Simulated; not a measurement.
Values are calculated unless marked as measured or tabulated.
Species: Cl II. Configuration: [He] 2s2 2p5 3s2 3p4 3d1 (not the ground configuration). Code: a radial shooting solver on a logarithmic mesh with Libxc functionals. Model: Dirac Kohn-Sham, PBE, spin-unpolarised, spherical densities, finite nucleus; open shells fill j = l - 1/2 first; Fermi nuclear charge, rms radius 3.3654 fm.

Normalised radial functions P(r) = r R(r) (large component), r in bohr:

```
   r/bohr * 2s1/2, o 2p3/2 (the largest magnitude, 1.58, reaches the edge; | marks zero, & curves that meet)
 0.004936                             o  *
  0.00561                             o  *
 0.006377                             o   *
 0.007247                             o   *
 0.008237                             o    *
 0.009362                             o    *
  0.01064                             o     *
  0.01209                             o      *
  0.01374                             o      *
  0.01562                             |o      *
  0.01775                             |o       *
  0.02018                             |o        *
  0.02312                             |o        *
  0.02628                             | o        *
  0.02986                             | o         *
  0.03394                             | o         *
  0.03858                             |  o         *
  0.04384                             |   o        *
  0.04983                             |    o       *
  0.05664                             |     o     *
  0.06437                             |      o    *
  0.07316                             |       o  *
  0.08315                             |        *o
   0.0945                             |      *   o
   0.1074                             |   *        o
   0.1221                             *              o
   0.1387                         *   |                 o
   0.1577                     *       |                   o
   0.1792                 *           |                     o
   0.2037             *               |                       o
   0.2315         *                   |                        o
   0.2631     *                       |                         o
   0.2991   *                         |                         o
   0.3399  *                          |                         o
   0.3863  *                          |                        o
   0.4391    *                        |                      o
    0.499      *                      |                   o
   0.5672         *                   |                o
   0.6446             *               |             o
   0.7326                 *           |          o
   0.8327                     *       |       o
   0.9464                       *     |    o
    1.076                          *  |  o
    1.222                           * | o
    1.401                            *|o
    1.592                             &
    1.809                             &
    2.056                             &
    2.337                             &
    2.656                             &
    3.019                             &
    3.431                             &
      3.9                             &
    4.432                             &
    5.037                             &
    5.725                             &
    6.507                             &
    7.396                             &
    8.405                             &
    9.553                             &
```

2s1/2: eigenvalue -292.17 eV, 1 radial node at r = 0.124 bohr, <r> = 0.435 bohr, 90 % of the charge inside 0.677 bohr. 2p3/2: eigenvalue -232.82 eV, 0 radial nodes, <r> = 0.394 bohr, 90 % of the charge inside 0.651 bohr.

Run time: the calculation behind this needed 0.1 s of wall time on one thread of Arm Neoverse N1. The host was shared, so the time is rough.
